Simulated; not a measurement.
The numbers below are computed, except where a source is named.
Coulomb parameter of the 5f shell of the americium ion Am2+ in the model configuration [Rn] 5f6 6d1, as a second difference U = [E(n + 0.5) + E(n - 0.5) - 2 E(n)] / (0.5)^2 with all orbitals relaxed. "Bare": the charge of the atom changes with n. "Screened": the 6d shell takes up the change at fixed total charge, which measures U(5f,5f) + U(6d,6d) - 2 U(5f,6d). Code: a radial shooting solver on a logarithmic mesh with Libxc functionals. Model: scalar-relativistic Kohn-Sham, PBEsol, spin-unpolarised, spherical densities, finite nucleus; Fermi nuclear charge, rms radius 5.9048 fm.

case              configuration  E - E(n) (eV)
start              [Rn] 5f6 6d1          0.000
bare +0.5        [Rn] 5f6.5 6d1         -8.276
bare -0.5        [Rn] 5f5.5 6d1         11.539
screened +0.5  [Rn] 5f6.5 6d0.5         -2.345
screened -0.5  [Rn] 5f5.5 6d1.5          2.949

U(bare) = 13.051 eV, U(screened by 6d) = 2.417 eV, against the Slater integral F0(5f,5f) = 19.699 eV with frozen orbitals.

Timing: 5 timed runs behind this took 0.18 to 0.19 s of wall time each (median 0.18 s), on one thread (processor not recorded).
